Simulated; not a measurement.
The numbers below are computed, except where a source is named.
All-electron atom: At2+ in [Hg] 6p2.75 7s0.25 (fractional occupations, a model configuration).

Code: a radial shooting solver on a logarithmic mesh with Libxc functionals. Model: scalar-relativistic Kohn-Sham, OLYP, spin-polarised, spherical densities, finite nucleus; open shells are filled with parallel spins first (spin-orbit coupling, left out, can overturn this in heavy ions); Fermi nuclear charge, rms radius 5.5391 fm.

Energy parts (eV):
| part | energy |
|---|---|
| total | -622231.64 |
| kinetic | 710319.80 |
| electron-nucleus | -1556942.84 |
| Hartree | 235779.29 |
| exchange-correlation | -11387.88 |

Orbitals (lengths in bohr, moments of r in powers of bohr; <r^-3> diverges for s and p1/2; r(max) is where P^2 peaks):
\begin{tabular}{lrrrrrr}
orbital & occ. & eigenvalue (eV) & <r^-3> & r(max) & <r> & <r^4> \\ \hline
1s up & 1 & -95868.35 & - & 0.009303 & 0.01529 & 2.956e-07 \\
1s down & 1 & -95868.28 & - & 0.009303 & 0.01529 & 2.956e-07 \\
2s up & 1 & -17407.05 & - & 0.05434 & 0.06432 & 0.00004197 \\
2s down & 1 & -17407.02 & - & 0.05434 & 0.06432 & 0.00004197 \\
2p up & 3 & -14816.47 & 34170 & 0.04556 & 0.05883 & 0.00003568 \\
2p down & 3 & -14816.42 & 34170 & 0.04556 & 0.05883 & 0.00003568 \\
3s up & 1 & -4264.307 & - & 0.1533 & 0.1659 & 0.001495 \\
3s down & 1 & -4264.265 & - & 0.1533 & 0.1659 & 0.001495 \\
3p up & 3 & -3528.868 & 8038 & 0.1542 & 0.1685 & 0.001697 \\
3p down & 3 & -3528.820 & 8038 & 0.1542 & 0.1685 & 0.001697 \\
3d up & 5 & -2811.968 & 953.7 & 0.1256 & 0.1528 & 0.001302 \\
3d down & 5 & -2811.925 & 953.7 & 0.1256 & 0.1528 & 0.001302 \\
4s up & 1 & -1020.176 & - & 0.3434 & 0.3632 & 0.03181 \\
4s down & 1 & -1020.113 & - & 0.3434 & 0.3632 & 0.03181 \\
4p up & 3 & -779.1063 & 2021 & 0.3635 & 0.3883 & 0.04303 \\
4p down & 3 & -779.0364 & 2021 & 0.3635 & 0.3883 & 0.04301 \\
4d up & 5 & -510.3977 & 214.2 & 0.3682 & 0.4061 & 0.05636 \\
4d down & 5 & -510.3169 & 214.2 & 0.3682 & 0.4060 & 0.05634 \\
4f up & 7 & -216.1460 & 45.18 & 0.3270 & 0.4170 & 0.08022 \\
4f down & 7 & -216.0552 & 45.19 & 0.3270 & 0.4170 & 0.08018 \\
5s up & 1 & -207.0594 & - & 0.7355 & 0.7879 & 0.6866 \\
5s down & 1 & -206.9027 & - & 0.7357 & 0.7881 & 0.6864 \\
5p up & 3 & -137.4029 & 411.2 & 0.8188 & 0.8938 & 1.181 \\
5p down & 3 & -137.2867 & 410.9 & 0.8192 & 0.8932 & 1.172 \\
5d up & 5 & -60.0418 & 31.18 & 0.9630 & 1.118 & 3.298 \\
5d down & 5 & -59.6900 & 31.62 & 0.9625 & 1.108 & 3.121 \\
6s up & 1 & -38.8650 & - & 1.697 & 1.881 & 22.52 \\
6s down & 1 & -36.5553 & - & 1.667 & 1.870 & 22.94 \\
6p up & 2.75 & -24.6100 & 53.16 & 2.062 & 2.312 & 52.92 \\
6p down & 0 & -22.2300 & 50.46 & 2.056 & 2.404 & 65.32 \\
7s up & 0.25 & -11.5611 & - & 4.033 & 4.395 & 661.6 \\
\end{tabular}

The highest occupied level is 7s up at -11.561 eV. The configuration is held as typed, so some empty levels lie below it. Summed over all electrons, <r^2> = 57.38 bohr^2, which gives a Langevin (diamagnetic) susceptibility term of -45.4 x 10^-6 cm^3/mol. Spin moment in Bohr magnetons: 3.

Time and hardware: the run behind this needed 0.28 s of wall time on one thread (processor not recorded).
